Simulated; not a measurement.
Results of a calculation; reference values are marked as such.
Species: Po57+. Configuration: [Ar] 3d9 (the NIST ground configuration). Level of theory: scalar-relativistic Kohn-Sham, SCAN, spin-polarised, spherical densities, finite nucleus; open shells are filled with parallel spins first (spin-orbit coupling, left out, can overturn this in heavy ions); meta-GGA in the generalised Kohn-Sham scheme; Fermi nuclear charge, rms radius 5.5628 fm (a radial shooting solver on a logarithmic mesh with Libxc functionals).

Normalised radial functions P(r) = r R(r), r in bohr:

r         3s down  3p down   3d up
0.001277   0.5278   0.0227  0.0001
0.001585   0.6068   0.0323  0.0002
0.001967   0.6918   0.0459  0.0004
0.002442   0.7805   0.0651  0.0008
0.00303    0.8689   0.0921  0.0014
0.003761   0.9504   0.1299  0.0024
0.004668   1.0156   0.1822  0.0043
0.005793   1.0516   0.2540  0.0076
0.00719    1.0413   0.3506  0.0135
0.008923   0.9646   0.4779  0.0237
0.01107    0.7999   0.6404  0.0413
0.01374    0.5288   0.8393  0.0712
0.01706    0.1440   1.0681  0.1210
0.02117   -0.3397   1.3072  0.2018
0.02628   -0.8704   1.5170  0.3288
0.03261   -1.3505   1.6341  0.5207
0.04047   -1.6353   1.5739  0.7946
0.05023   -1.5636   1.2472  1.1597
0.06284   -0.9896   0.5690  1.6203
0.07799    0.0262  -0.3781  2.0921
0.0968     1.2641  -1.4365  2.4891
0.1201     2.3273  -2.3182  2.6842
0.1491     2.8094  -2.7176  2.5686
0.1851     2.5532  -2.4973  2.1238
0.2297     1.7770  -1.8048  1.4680
0.285      0.9256  -0.9991  0.8131
0.3538     0.3447  -0.4045  0.3420
0.4391     0.0859  -0.1123  0.1021
0.5449     0.0131  -0.0197  0.0199

3s down: eigenvalue -7306.9 eV, 2 radial nodes at r = 0.0183, 0.0776 bohr, <r> = 0.165 bohr, 90 % of the charge inside 0.240 bohr. 3p down: eigenvalue -6590.4 eV, 1 radial node at r = 0.0720 bohr, <r> = 0.166 bohr, 90 % of the charge inside 0.246 bohr. 3d up: eigenvalue -5930.8 eV, 0 radial nodes, <r> = 0.149 bohr, 90 % of the charge inside 0.229 bohr.

The calculation behind this took 0.13 s (wall time) on one thread (processor not recorded).
